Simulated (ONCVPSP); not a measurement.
## bismuth (Bi): ONCV pseudisation with PBE, scalar-relativistic reference atom.

* Element: Bi (Z = 83)
* Generator: ONCVPSP 4.0.1
* Type: optimised norm-conserving Vanderbilt (ONCV)
* Functional: PBE
* Relativity: scalar-relativistic
* Frozen core: [Xe] 4f14 5d10
* Valence charge: 5
* Reference configuration: 6s1 6p4
* Partial waves: 6s: rc 1.90 bohr, ncon 4, nbas 8, qcut 2.7 1/bohr, 1 projector; 6p: rc 1.90 bohr, ncon 4, nbas 7, qcut 4.8 1/bohr, 3 projectors, debl 1.8 Ha; d scattering state at 0.21 Ha: rc 2.00 bohr, ncon 4, nbas 7, qcut 4.4 1/bohr, 1 projector
* Local potential: polynomial inside 1.40 bohr (lpopt 5, dvloc0 6 Ha)
* Core correction: Teter function, fcfact 3.75, rcfact 1.15

Does this generation succeed?

No. ONCVPSP 4.0.1 stopped with "optimize: ERROR ps0norm > uunorm, code will stop": the continuity conditions at rc already need more norm inside rc than the all-electron wave has, so norm conservation cannot be met. It happened in the d channel.

Timing: the ONCVPSP run behind this lasted 1.3 s of wall time on one thread (processor not recorded).
